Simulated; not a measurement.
C4H4, SMILES `C1=CC=C1` (charge 0, multiplicity 3).

Z-matrix (Å, degrees):
```
C
H 1 1.0781
C 1 1.4375 2 135.00
H 3 1.0781 1 135.00 2 0.00
C 3 1.4376 4 135.00 1 -180.00
H 5 1.0781 3 135.00 4 0.00
C 5 1.4375 6 135.00 3 180.00
H 7 1.0781 5 135.00 6 0.00
```
Charge 0, spin multiplicity 3.

Problem. Give the CASSCF energy and the corrected energy for the program with frozen-core SC-NEVPT2@CASSCF(2e,2o)/cc-pVTZ // B3LYP-D3(BJ)/def2-TZVP.

Solution. 
For this triplet the two active orbitals are singly occupied by construction, and the CASSCF energy comes out as -153.6972 Ha. The corrected energy is -154.3185 Ha.
